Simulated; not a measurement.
The gradient vanishes at this geometry of PdH2.

```xyz
3

Pd     0.0046    -0.0242    -0.8066
H      0.8866     0.0119     0.4083
H     -0.8913     0.0123     0.3983
```
Charge 0, spin multiplicity 1.

Task: Is this stationary point a minimum or a saddle point for r2SCANh/def2-TZVP with def2 ECPs, unrestricted? Give the evidence from the Hessian.

Result: Minimum. Vibrational wavenumbers (cm⁻¹): 584, 2174, 2272. No other multiplicity that converged ends lower. At this point <S²> = 0.00. Spin–orbit coupling is left out, which matters for heavy atoms.
